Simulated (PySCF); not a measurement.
## Ionisation energy of Rn⁶⁷⁺ by level of theory

Rn⁶⁷⁺ [Ar] 3d1 [3d3/2^1, M_J = 3/2] → Rn⁶⁸⁺ [Ar], as a difference of total energies. All numbers are calculated (PySCF 2.14, the two-component X2C-1e Hamiltonian, in an even-tempered Gaussian basis (15 s from 23 bohr⁻², ratio 2.8; 13 p from 30 bohr⁻², ratio 2.8; 8 d from 30 bohr⁻², ratio 2.8; 3 f from 92 bohr⁻², ratio 3)). Correlated levels: [Ne] frozen; the 72 highest virtual spinors dropped. "Screened" scales the spin-orbit matrix elements by Boettger's factors to mimic the two-electron term; Breit and QED terms are absent.

```
                    method  ionisation energy (eV)
           GHF (spin-free)                  7706.8
          GMP2 (spin-free)                  7706.3
 GHF (screened spin-orbit)                  7800.2
GMP2 (screened spin-orbit)                  7799.9
```

Breit and QED terms and the two-electron picture change are absent.

The spin-free rows lack the spin-orbit shift.

For comparison: 7800 ± 40 eV (theoretical estimate listed by NIST; NIST Atomic Spectra Database, ionization energies).
